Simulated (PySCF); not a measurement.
# Ionisation energy of Cf⁸⁶⁺ by level of theory

Cf⁸⁶⁺ [Ne] 3s2 (1S) → Cf⁸⁷⁺ [Ne] 3s1 (2S), as a difference of total energies. All numbers are calculated (PySCF 2.14, no relativity, point nucleus, in an even-tempered Gaussian basis (16 s from 34 bohr⁻², ratio 2.5; 10 p from 44 bohr⁻², ratio 2.5; 4 d from 160 bohr⁻², ratio 2.7; 4 f from 240 bohr⁻², ratio 2.7)). Correlated levels: outer shells: 1s2 frozen; virtual orbitals above 40 to 60 times the deepest correlated orbital energy dropped. The calculations carry no spin-orbit coupling.

| method | ionisation energy (eV) |
| --- | --- |
| UHF | 12108.0 |
| LDA | 12113.7 |
| PBE | 12119.2 |
| PBE0 | 12116.7 |
| r2SCAN | 12106.1 |
| PBEsol | 12114.7 |
| BHandHLYP | 12113.5 |
| MP2 (outer shells) | 12114.9 |
| SCS-MP2 (outer shells) | 12116.0 |

Task: How much does correlation contribute at MP2 (outer shells)?

Result: 12114.9 − (12108.0) = 6.9 eV, measured against UHF.

The gap to the reference is mostly relativistic.

For comparison: 14080 ± 240 eV (theoretical estimate listed by NIST; NIST Atomic Spectra Database, ionization energies).
